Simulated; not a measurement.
Steps of a relaxation of `C[O][GeH]([OH])[F]` with RKS PBE0-D4/def2-TZVP.

```sh
$ dft run in.yaml --threads 2 --pin off --events-out ev --progress --plain --max-ram 32768MiB --backend cuda --devices 0, --max-vram 18GiB
```

```yaml
crystal:
  periodic: [false, false, false]
  atoms:
    - {symbol: C, position_ang: [-1.476840, 0.676510, 0.449080]}
    - {symbol: O, position_ang: [-0.072720, 0.896290, 0.474120]}
    - {symbol: Ge, position_ang: [1.199040, -0.119680, -0.050490]}
    - {symbol: O, position_ang: [0.822920, -0.859430, -1.561480]}
    - {symbol: F, position_ang: [1.401370, -1.500470, 1.019830]}
    - {symbol: H, position_ang: [-1.773030, -0.013120, 1.241860]}
    - {symbol: H, position_ang: [-1.946990, 1.646730, 0.615410]}
    - {symbol: H, position_ang: [-1.800870, 0.276380, -0.513220]}
    - {symbol: H, position_ang: [2.421940, 0.704590, 0.069010]}
    - {symbol: H, position_ang: [1.225180, -1.707790, -1.744140]}
basis:
  gaussian: {orbitals: def2-TZVP}
hamiltonian: {xc: pbe0, dispersion: d4}
relax: {f_tol: 0.005, max_steps: 150}
```

Positions (Å) and forces (eV/Å) along the path, 13 of 15 steps:

```xyz
10
step=1 energy=-64437.9361 eV
C    -1.477    0.677    0.449    0.448   -0.041   -0.058
O    -0.073    0.896    0.474   -0.900    0.583    0.249
Ge    1.199   -0.120   -0.050    0.216   -1.117    0.894
O     0.823   -0.859   -1.561   -0.389   -0.025   -0.968
F     1.401   -1.500    1.020   -0.082    0.354   -0.177
H    -1.773   -0.013    1.242   -0.038   -0.015    0.045
H    -1.947    1.647    0.615   -0.072   -0.049   -0.001
H    -1.801    0.276   -0.513   -0.048   -0.010   -0.055
H     2.422    0.705    0.069    0.779    0.428   -0.062
H     1.225   -1.708   -1.744    0.086   -0.108    0.132
10
step=2 energy=-64438.0014 eV
C    -1.465    0.664    0.442    0.253   -0.082   -0.047
O    -0.071    0.920    0.482   -0.410    0.407    0.157
Ge    1.209   -0.115   -0.030    0.268   -0.534    0.509
O     0.805   -0.823   -1.567   -0.181   -0.030   -0.543
F     1.367   -1.493    1.040   -0.030    0.266   -0.148
H    -1.755   -0.023    1.240   -0.031   -0.017    0.017
H    -1.969    1.620    0.594   -0.022   -0.033   -0.006
H    -1.771    0.246   -0.520   -0.017   -0.006   -0.017
H     2.483    0.699    0.059    0.142    0.030   -0.046
H     1.168   -1.695   -1.739    0.028   -0.001    0.124
10
step=3 energy=-64438.0328 eV
C    -1.435    0.644    0.431   -0.049   -0.026   -0.047
O    -0.061    0.971    0.499    0.034    0.111    0.058
Ge    1.213   -0.102   -0.004    0.085    0.035   -0.105
O     0.774   -0.763   -1.576    0.071   -0.167   -0.001
F     1.320   -1.468    1.064   -0.013    0.003   -0.020
H    -1.716   -0.048    1.231    0.003   -0.003   -0.002
H    -2.000    1.572    0.557    0.047   -0.074   -0.013
H    -1.703    0.198   -0.534    0.022    0.021    0.037
H     2.538    0.665    0.047   -0.141   -0.090    0.009
H     1.071   -1.669   -1.716   -0.059    0.191    0.082
10
step=4 energy=-64438.0381 eV
C    -1.420    0.636    0.426   -0.073   -0.010   -0.021
O    -0.054    0.996    0.506    0.076    0.035    0.011
Ge    1.212   -0.087   -0.006   -0.014    0.059   -0.075
O     0.762   -0.749   -1.574    0.069   -0.078    0.023
F     1.294   -1.457    1.056    0.006   -0.037    0.016
H    -1.691   -0.067    1.220    0.008    0.001   -0.007
H    -2.008    1.548    0.552    0.028   -0.038   -0.004
H    -1.670    0.190   -0.543    0.009    0.009    0.024
H     2.544    0.656    0.051   -0.070   -0.041   -0.003
H     1.031   -1.666   -1.688   -0.040    0.101    0.037
10
step=5 energy=-64438.0399 eV
C    -1.413    0.632    0.423   -0.025   -0.005    0.024
O    -0.050    1.015    0.504    0.006   -0.023   -0.015
Ge    1.208   -0.078   -0.007    0.018    0.022   -0.004
O     0.771   -0.737   -1.578    0.023   -0.059   -0.008
F     1.274   -1.456    1.050   -0.009    0.005   -0.006
H    -1.670   -0.078    1.215    0.000    0.006   -0.004
H    -2.015    1.533    0.553    0.007   -0.005    0.000
H    -1.654    0.186   -0.546    0.004    0.006   -0.005
H     2.543    0.649    0.050    0.008    0.010    0.014
H     1.005   -1.666   -1.664   -0.032    0.042    0.004
10
step=6 energy=-64438.0407 eV
C    -1.409    0.628    0.421    0.029    0.014    0.012
O    -0.048    1.021    0.498   -0.034   -0.017   -0.005
Ge    1.213   -0.070   -0.012   -0.029   -0.020    0.027
O     0.781   -0.732   -1.582    0.040   -0.054   -0.019
F     1.263   -1.450    1.043    0.005    0.004   -0.005
H    -1.659   -0.088    1.210    0.006    0.002   -0.004
H    -2.016    1.524    0.558   -0.005    0.008    0.004
H    -1.650    0.186   -0.550   -0.003   -0.003   -0.006
H     2.549    0.654    0.062    0.018    0.017   -0.007
H     0.975   -1.672   -1.648   -0.027    0.048    0.003
10
step=7 energy=-64438.0416 eV
C    -1.408    0.626    0.419    0.051    0.014    0.008
O    -0.048    1.024    0.488   -0.036   -0.007    0.006
Ge    1.217   -0.065   -0.015   -0.014   -0.021    0.014
O     0.808   -0.728   -1.592    0.047   -0.156   -0.011
F     1.255   -1.449    1.037    0.003    0.006   -0.004
H    -1.646   -0.097    1.205   -0.005    0.000   -0.004
H    -2.017    1.519    0.568   -0.010    0.005    0.002
H    -1.653    0.191   -0.554   -0.011   -0.004   -0.005
H     2.550    0.662    0.071    0.008    0.010   -0.010
H     0.942   -1.682   -1.629   -0.033    0.153    0.005
10
step=8 energy=-64438.0423 eV
C    -1.407    0.625    0.418    0.028    0.013    0.004
O    -0.048    1.023    0.485   -0.032   -0.007    0.010
Ge    1.221   -0.064   -0.015   -0.005   -0.009   -0.002
O     0.828   -0.727   -1.596    0.033   -0.155    0.003
F     1.255   -1.448    1.036    0.000    0.006   -0.004
H    -1.645   -0.104    1.199    0.003    0.000   -0.002
H    -2.017    1.516    0.575   -0.002    0.002    0.001
H    -1.657    0.197   -0.557    0.000   -0.002   -0.004
H     2.551    0.669    0.072   -0.002    0.005   -0.004
H     0.918   -1.686   -1.617   -0.024    0.148   -0.002
10
step=9 energy=-64438.0426 eV
C    -1.401    0.622    0.412    0.028    0.004    0.007
O    -0.045    1.030    0.482   -0.022    0.005    0.000
Ge    1.224   -0.060   -0.013   -0.006   -0.012   -0.009
O     0.832   -0.732   -1.591    0.024    0.024    0.011
F     1.247   -1.435    1.050    0.011    0.008   -0.016
H    -1.625   -0.132    1.172   -0.020   -0.005    0.013
H    -2.018    1.502    0.598   -0.008    0.009    0.007
H    -1.653    0.219   -0.574   -0.004   -0.002   -0.016
H     2.553    0.676    0.068    0.000   -0.009   -0.005
H     0.886   -1.691   -1.603   -0.003   -0.023    0.006
10
step=10 energy=-64438.0431 eV
C    -1.403    0.622    0.412   -0.004    0.005   -0.002
O    -0.047    1.027    0.484    0.002   -0.006    0.001
Ge    1.226   -0.059   -0.014    0.010   -0.011   -0.008
O     0.848   -0.735   -1.594    0.008   -0.017    0.004
F     1.257   -1.435    1.046   -0.002    0.000   -0.002
H    -1.632   -0.136    1.167   -0.002    0.004   -0.004
H    -2.017    1.503    0.605    0.001   -0.005   -0.001
H    -1.656    0.229   -0.578   -0.004    0.001    0.006
H     2.553    0.680    0.067   -0.005    0.004   -0.003
H     0.872   -1.696   -1.593   -0.004    0.026    0.008
10
step=11 energy=-64438.0433 eV
C    -1.402    0.621    0.408   -0.013    0.004   -0.001
O    -0.046    1.024    0.484   -0.001   -0.010    0.005
Ge    1.231   -0.057   -0.014    0.001    0.002   -0.006
O     0.868   -0.738   -1.594   -0.002   -0.120   -0.004
F     1.263   -1.432    1.047   -0.002   -0.002    0.004
H    -1.632   -0.150    1.151    0.009    0.007   -0.009
H    -2.016    1.499    0.618    0.007   -0.008   -0.005
H    -1.658    0.244   -0.587    0.004    0.003    0.013
H     2.554    0.690    0.065   -0.004    0.003    0.001
H     0.840   -1.700   -1.576    0.002    0.122    0.003
10
step=12 energy=-64438.0434 eV
C    -1.402    0.621    0.408   -0.004    0.001    0.000
O    -0.046    1.024    0.484   -0.001   -0.005    0.004
Ge    1.231   -0.057   -0.014    0.004    0.005   -0.003
O     0.867   -0.737   -1.595    0.002   -0.045    0.001
F     1.263   -1.433    1.047   -0.003   -0.002    0.000
H    -1.631   -0.150    1.152    0.001    0.004   -0.004
H    -2.016    1.498    0.615    0.003   -0.005   -0.002
H    -1.656    0.242   -0.587    0.000    0.002    0.005
H     2.553    0.690    0.066   -0.002    0.001   -0.001
H     0.836   -1.698   -1.576    0.000    0.043    0.001
10
step=15 energy=-64438.0435 eV
C    -1.400    0.618    0.406    0.001    0.000    0.001
O    -0.045    1.021    0.487   -0.001    0.001    0.001
Ge    1.236   -0.055   -0.014   -0.001   -0.002    0.000
O     0.883   -0.736   -1.597    0.000   -0.002    0.000
F     1.263   -1.432    1.046    0.000    0.001    0.000
H    -1.630   -0.152    1.150    0.001    0.000    0.000
H    -2.016    1.495    0.611    0.000    0.000    0.000
H    -1.652    0.238   -0.589    0.000    0.000    0.000
H     2.555    0.696    0.067   -0.001    0.000    0.000
H     0.806   -1.693   -1.568    0.000    0.001   -0.001
```

Hardware: 2 threads of an AMD EPYC 7R13 on a shared host and a share of an NVIDIA H100 80 GB. Wall time 46 s, peak host memory 0.87 GiB.
